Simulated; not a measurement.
Reactions of C$_{6}$H$_{7}$Al (`[AlH2][c]1ccccc1`).

Isolated molecules relaxed with PBE0-D4/def2-TZVP; ΔE leaves out vibrations. CBS: MP2 limit from def2 TZ/QZ plus the TZ coupled-cluster correction, frozen cores. This one scheme is used for every species. Elements past krypton have def2 core potentials. For Sb outer-core shells are correlated without core-valence functions, which leaves a few kJ/mol of doubt a bond. One conformer a species, not always the lowest. Close contacts that the SMILES don't draw, and that count in the energies: Al···F 1.96 Å in `F[CH](F)[AlH2]`.

```tsv
reaction	CCSD(T)/def2-SVP (kJ/mol)
`[AlH2][c]1ccccc1` + `OC=S` → `[AlH2][O]C=S` + benzene	-133
`[AlH2][c]1ccccc1` + `SBS` → `[AlH2][S]BS` + benzene	-90
`[AlH2][c]1ccccc1` + `OC(F)F` → `F[CH](F)[AlH2]` + phenol	99
`[AlH2][c]1ccccc1` + `[F][SbH][SH]` → `[F][SbH][AlH2]` + `Sc1ccccc1`	56
```

(1) Give the CCSD(T)/CBS values in the same order. (Estimate.)

Largest T1 diagnostic: 0.018, for `[AlH2][O]C=S`.

## Answers

(1) Computed: -133, -99, 87, 67 kJ/mol.

Wall-clock times of runs on species here: PBE0-D4/def2-TZVP vibrational analysis (11 runs), 22 s to 3.9 min each. They ran on 2 to 4 threads of various AMD EPYC, Arm Neoverse and Intel Xeon processors (where recorded), plus one NVIDIA H100 GPU for 2 of the runs. Some shared hosts and GPUs; development build.
